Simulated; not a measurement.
Consider the ligand exchange at the Si–N bond: `CB1CN1[SiH3]` + `C=C(N)S` → `C=C(N)S[SiH3]` + `CB1CN1`.

Calculated with an electronic-structure code (gas phase, PBE0-D4/def2-TZVP geometries, no zero-point term in ΔE). CBS: MP2 limit from def2 TZ/QZ plus the TZ coupled-cluster correction, frozen cores. Each species was taken in one conformer, which may not be the lowest.

`CB1CN1[SiH3]`:

Cartesian coordinates in Å:
```
C 0.633 2.146 -0.237
B 0.613 0.608 -0.082
C 1.278 -0.777 0.035
N -0.194 -0.486 0.056
Si -1.605 -1.448 0.200
H 1.209 2.599 0.576
H 1.149 2.424 -1.162
H -0.363 2.591 -0.248
H 1.634 -1.323 -0.839
H 1.696 -1.141 0.972
H -2.795 -0.561 0.153
H -1.587 -2.197 1.485
H -1.669 -2.435 -0.911
```

`C=C(N)S`:

Cartesian coordinates in Å:
```
C -0.514 -0.018 -1.077
C -0.019 -0.099 0.160
N 1.290 -0.414 0.479
S -0.989 0.063 1.631
H 0.145 -0.072 -1.935
H -1.575 0.071 -1.258
H 1.691 0.130 1.228
H 1.904 -0.505 -0.315
H -1.933 0.844 1.088
```

`C=C(N)S[SiH3]`:

Cartesian coordinates in Å:
```
C -1.866 0.381 -0.979
C -0.850 0.354 -0.117
N -0.780 -0.435 1.022
S 0.596 1.340 -0.403
Si 2.097 -0.145 -0.026
H -1.787 0.915 -1.914
H -2.789 -0.146 -0.764
H -0.408 0.036 1.834
H -1.629 -0.942 1.227
H 3.350 0.492 -0.507
H 1.815 -1.383 -0.790
H 2.252 -0.465 1.416
```

`CB1CN1`:

```xyz
10

C    -0.701    1.380    0.408
B     0.006    0.077   -0.041
C     0.350   -1.443    0.093
N     0.829   -0.508   -0.932
H    -1.785    1.234    0.428
H    -0.410    1.633    1.432
H    -0.478    2.234   -0.235
H     1.089   -1.802    0.810
H    -0.340   -2.220   -0.239
H     1.439   -0.584   -1.724
```

| species | CCSD(T)/CBS(def2) energy (Eh) |
| --- | --- |
| `CB1CN1[SiH3]` | -449.50655 |
| `C=C(N)S` | -531.56375 |
| `C=C(N)S[SiH3]` | -821.86732 |
| `CB1CN1` | -159.19868 |

(1) Work out ΔE.

Largest T1 diagnostic among the species: 0.012.

## Answers

(1) ΔE = (-821.86732) + (-159.19868) − (-449.50655) − (-531.56375) = 0.00430 Eh = +0.12 eV.

In def2-TZVPP, CCSD(T) changes the Hartree–Fock value by −0.16 eV (the triples alone add −0.03 eV) and MP2 changes it by −0.17 eV. The D4 term adds −0.03 eV with B3LYP and −0.02 eV with PBE0; it sums over pairs of atoms, weighted by their polarisabilities, and B3LYP, whose exchange is more repulsive, gets the larger term.

B3LYP here is the variant with VWN-RPA as its local correlation; programs differ in this.

Wall-clock times of runs on species here (9 to 13 atoms): PBE0-D4/def2-TZVPP single point (4 runs), 2.4 to 3.1 s each; PBE0-D4/def2-TZVP relaxation (4 runs), 21 to 31 s each; CCSD(T)/def2-TZVPP single point (4 runs), 71 s to 1.7 min each; PBE0-D4/def2-TZVP vibrational analysis (3 runs), 2 to 2.4 min each. They ran on 2 to 4 threads of various AMD EPYC, Arm Neoverse and Intel Xeon processors. The hosts were shared, so the times are rough. The program was a development build.
